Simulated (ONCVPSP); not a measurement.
**scandium ONCV: all-electron and pseudo phase curves**

Sc, optimised norm-conserving Vanderbilt (ONCV), made with ONCVPSP 4.0.1 (PBEsol, scalar-relativistic). Core [Ne], reference 3s2 3p6 3d1 (charge +2). Waves: 3s: rc 1.50 bohr, ncon 4, nbas 9, qcut 7.6 1/bohr, 1 projector; 3p: rc 1.60 bohr, ncon 4, nbas 7, qcut 7.8 1/bohr, 1 projector; 3d: rc 2.35 bohr, ncon 5, nbas 9, qcut 6.3 1/bohr, 2 projectors, debl 3.4 Ha. Local part: polynomial inside 1.40 bohr (lpopt 5, dvloc0 0 Ha). Core correction: none.

The phase is arctan(r·R′/R) of the radial function R(r), unwrapped; energies in Ha, scanned from -4 to 5 Ha. A pole is an energy at which the radial function vanishes at the test radius. The pseudo phase is shifted by a multiple of π to meet the all-electron one at the reference energy, and phase errors are pseudo minus all-electron; the curves can meet again beyond the range given. Levels narrower than the energy grid can be missing from the lists of poles.

Problem. For each channel, where are the poles, and over which energies does the pseudopotential scatter like the atom?

Solution.

```
channel  radius (bohr)  reference energy (Ha)  poles, all-electron  poles, pseudo  unbroken range about the reference energy with phases within 0.05 rad  phase error 1 Ha above the reference energy (rad)
      s           1.52                  -2.58                -1.67          -1.67                                                              below 0.4                                             -0.002
      p           1.63                  -1.80                -1.02    -1.09, 3.87                                                           -2.4 to -0.7                                             -0.041
      d           2.39                  -0.66          -0.43, 2.43    -0.43, 2.43                                                              below 0.3                                             +0.052
```

Phases in the s channel:

```json
{"E (Ha)": "-3.98", "all-electron": "0.742", "pseudo": "0.738"}
{"E (Ha)": "-3.50", "all-electron": "0.117", "pseudo": "0.110"}
{"E (Ha)": "-3.02", "all-electron": "-0.828", "pseudo": "-0.830"}
{"E (Ha)": "-2.54", "all-electron": "-1.281", "pseudo": "-1.281"}
{"E (Ha)": "-2.06", "all-electron": "-1.476", "pseudo": "-1.477"}
{"E (Ha)": "-1.58", "all-electron": "-1.587", "pseudo": "-1.590"}
{"E (Ha)": "-1.10", "all-electron": "-1.668", "pseudo": "-1.673"}
{"E (Ha)": "-0.62", "all-electron": "-1.739", "pseudo": "-1.749"}
{"E (Ha)": "-0.14", "all-electron": "-1.812", "pseudo": "-1.833"}
{"E (Ha)": "0.34", "all-electron": "-1.901", "pseudo": "-1.943"}
{"E (Ha)": "0.82", "all-electron": "-2.025", "pseudo": "-2.121"}
{"E (Ha)": "1.30", "all-electron": "-2.226", "pseudo": "-2.477"}
{"E (Ha)": "1.78", "all-electron": "-2.598", "pseudo": "-3.204"}
{"E (Ha)": "2.26", "all-electron": "-3.225", "pseudo": "-3.916"}
{"E (Ha)": "2.74", "all-electron": "-3.811", "pseudo": "-4.258"}
{"E (Ha)": "3.22", "all-electron": "-4.138", "pseudo": "-4.427"}
{"E (Ha)": "3.70", "all-electron": "-4.314", "pseudo": "-4.527"}
{"E (Ha)": "4.18", "all-electron": "-4.420", "pseudo": "-4.597"}
{"E (Ha)": "4.66", "all-electron": "-4.490", "pseudo": "-4.652"}
```

Cost: the ONCVPSP run behind this took 2.2 s of wall time on one thread (processor not recorded).
